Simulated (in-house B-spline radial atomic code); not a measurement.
Successive ionisation energies of protactinium; each step leads to the configuration of the next row (after the last: [He] 2s2 2p4). NIST's values go from ground level to ground level; the uncertainty of those that are theory runs from under 0.1 % in few-electron ions to several per cent in heavy many-electron ones. Computed with an all-electron radial atomic-structure program (B-spline basis): non-relativistic Hartree-Fock, average of the configuration, point nuclei.

This level leaves out relativity, spin-orbit splitting included, which matters for heavy ions.

```json
{"ion": "Pa76+", "configuration": "[Ne] 3s2 3p3", "ionisation energy (eV)": "9691.9", "tabulated value (eV)": "9950", "tabulated kind": "tabulated theory", "computed minus tabulated (eV)": "-258", "highest orbital": "3p", "largest mean radius (bohr)": "0.16053"}
{"ion": "Pa77+", "configuration": "[Ne] 3s2 3p2", "ionisation energy (eV)": "?", "tabulated value (eV)": "?", "tabulated kind": "tabulated theory", "computed minus tabulated (eV)": "?", "highest orbital": "?", "largest mean radius (bohr)": "?"}
{"ion": "Pa78+", "configuration": "[Ne] 3s2 3p1", "ionisation energy (eV)": "10002.3", "tabulated value (eV)": "11290", "tabulated kind": "tabulated theory", "computed minus tabulated (eV)": "-1288", "highest orbital": "3p", "largest mean radius (bohr)": "0.1596"}
{"ion": "Pa79+", "configuration": "[Ne] 3s2", "ionisation energy (eV)": "?", "tabulated value (eV)": "?", "tabulated kind": "tabulated theory", "computed minus tabulated (eV)": "?", "highest orbital": "?", "largest mean radius (bohr)": "?"}
{"ion": "Pa80+", "configuration": "[Ne] 3s1", "ionisation energy (eV)": "10450.3", "tabulated value (eV)": "11840", "tabulated kind": "tabulated theory", "computed minus tabulated (eV)": "-1390", "highest orbital": "3s", "largest mean radius (bohr)": "0.15864"}
{"ion": "Pa81+", "configuration": "[He] 2s2 2p6", "ionisation energy (eV)": "24233.1", "tabulated value (eV)": "24660", "tabulated kind": "tabulated theory", "computed minus tabulated (eV)": "-427", "highest orbital": "2p", "largest mean radius (bohr)": "0.068406"}
{"ion": "Pa82+", "configuration": "[He] 2s2 2p5", "ionisation energy (eV)": "24641.2", "tabulated value (eV)": "25080", "tabulated kind": "tabulated theory", "computed minus tabulated (eV)": "-439", "highest orbital": "2p", "largest mean radius (bohr)": "0.068177"}
```

(1) Fill in the row of Pa77+.

(2) Fill in the row of Pa79+.

(3) Where is the largest jump?

Results:

(1) ionisation energy (eV): 9846.7; tabulated value (eV): 11100; computed minus tabulated (eV): -1253; highest orbital: 3p; largest mean radius (bohr): 0.16007.

(2) ionisation energy (eV): 10296.9; tabulated value (eV): 11660; computed minus tabulated (eV): -1363; highest orbital: 3s; largest mean radius (bohr): 0.15915.

(3) From Pa80+ to Pa81+, by a factor of 2.32 (10450 to 24233 eV); the highest orbital goes from 3s to 2p.

Time and hardware: 8 timed runs behind this needed 0.02 to 0.04 s of wall time each (median 0.03 s), on one thread (processor not recorded).
